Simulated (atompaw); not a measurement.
**How hard is this zirconium PAW (atompaw) potential?**

Zr, PAW, made with atompaw 4.2.0.5 (PBE, scalar-relativistic). Core [Ar] 3d10, reference 4s2 4p6 4d2 5s0 5p0 (charge +2). Waves: 4s (bound): rc 2.10 bohr; 5s (bound, empty): rc 2.10 bohr; 4p (bound): rc 2.35 bohr; 5p (bound, empty): rc 2.35 bohr; 4d (bound): rc 2.35 bohr; 4d channel at -0.2 Ry: rc 2.35 bohr. Local part: bessel scheme, radius 1.70 bohr. Core correction: smooth core density matched at 1.60 bohr. Augmentation charge: besselshape compensation charge, radius 2.15 bohr; PAW radius 2.35 bohr; waves and projectors: custom polynom vanderbiltortho.

The pseudo-atom Hamiltonian at the reference potential is diagonalised in spherical Bessel functions j_l(qr) that vanish at 20 bohr, with q² up to the cutoff. All-electron valence levels (Ry): 4s -5.0705, 5s -1.1787, 4p -3.4485, 5p -0.8575, 4d -1.2715.

**Question.** How do the lowest levels (Ry) of each channel move with the cutoff, and are there ghosts?

**Answer.**

```
cutoff (Ry)     s #1     s #2     p #1     p #2     p #3     d #1     d #2     f #1  Σ f·Δε (mRy)
          8  -5.0431  -1.1703  -3.2496  -0.8228  -0.3626  -1.1459  -0.4319  -0.3149        1499.9
         12  -5.0694  -1.1784  -3.4441  -0.8566  -0.3731  -1.2579  -0.4538  -0.3157          55.9
         18  -5.0700  -1.1785  -3.4469  -0.8571  -0.3733  -1.2707  -0.4562  -0.3160          12.3
         21  -5.0703  -1.1786  -3.4478  -0.8573  -0.3733  -1.2708  -0.4562  -0.3160           6.5
         30  -5.0705  -1.1787  -3.4485  -0.8575  -0.3734  -1.2714  -0.4563  -0.3160           0.7
         40  -5.0705  -1.1787  -3.4485  -0.8575  -0.3734  -1.2715  -0.4563  -0.3160           0.3
        400  -5.0705  -1.1787  -3.4485  -0.8575  -0.3734  -1.2715  -0.4563  -0.3160           0.0
```

Result: no extra level below or beside the all-electron valence levels (s, p, d, f tested); 10 mRy is reached at 21 Ry and 1 mRy at 30 Ry.

Time and hardware: the atompaw run behind this took 4.8 s of wall time on one thread (processor not recorded).
